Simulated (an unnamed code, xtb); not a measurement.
**Two isomers of C7H13+**

Structure X: `CC[C+]1CCCC1`, a singlet. Structure Y: `C[C+]1CC[C@H](C)C1`, a singlet. Both are isolated ions in the gas phase, relaxed with PBE-D3(BJ)/def2-SVP, each in the lowest conformer that the search found.

Quicker runs give these differences E(Y) − E(X): GFN2-xTB −1.08 kcal/mol; HF/STO-3G −0.29 kcal/mol (at GFN2-xTB geometries); r2SCAN-D4/def2-SVP −0.87 kcal/mol (at GFN2-xTB geometries).

Problem. Estimate E(Y) − E(X) at the level CCSD(T)/def2-SVP + ΔMP2/def2-TZVPP.

Solution. Too close to call at this level: CCSD(T)/def2-SVP + ΔMP2/def2-TZVPP gives E(Y) − E(X) = −0.97 kcal/mol.

Level by level:

```csv
level,geometry,E(Y) − E(X) (kcal/mol),departure from the last row (kcal/mol),"job, with rough time for the two"
GFN2-xTB,GFN2-xTB,−1.08,−0.10,optimisation
HF/STO-3G,GFN2-xTB,−0.29,+0.68,"single point, 0.76 s"
r2SCAN-D4/def2-SVP,GFN2-xTB,−0.87,+0.11,"single point, 5 s"
PBE-D3(BJ)/def2-SVP,PBE-D3(BJ)/def2-SVP,−0.42,+0.55,"optimisation, 44 s"
HF/def2-SVP,PBE-D3(BJ)/def2-SVP,−0.92,+0.06,part of the CCSD(T) run
MP2/def2-SVP,PBE-D3(BJ)/def2-SVP,−1.51,−0.54,part of the CCSD(T) run
CCSD(T)/def2-SVP,PBE-D3(BJ)/def2-SVP,−1.23,−0.26,single point
CCSD(T)/def2-SVP + ΔMP2/def2-TZVPP,PBE-D3(BJ)/def2-SVP,−0.97,,"single point, 2.3 min"
```

As drawn, both hold the same kinds of bond in the same numbers. Structure X has 1 methyl group, Y 2.

The largest departure from CCSD(T)/def2-SVP + ΔMP2/def2-TZVPP is that of HF/STO-3G, 0.68 kcal/mol. The last row adds to CCSD(T) the change of the MP2 difference between the two basis sets, here +0.26 kcal/mol.

With thermal terms from frequencies at re-optimised GFN2-xTB minima (ideal gas, soft modes damped towards free rotors, one conformer each, 298.15 K, 1 atm): the zero-point term adds −0.48 kcal/mol; ΔH is −1.25 and ΔG −1.67 kcal/mol.

The correlated steps freeze 7 core orbitals. Mirror images aren't counted in ΔG. Programs: unnamed code, xtb 6.7.1; the last row on 4 threads of Arm Neoverse V2 on a shared host.

Wall-clock times with 20 atoms in the input: unnamed code (10 runs), 0.35 to 57 s each. They ran on 4 threads of Arm Neoverse V2. The machines were shared, so the times are rough. The unnamed code was a development build.
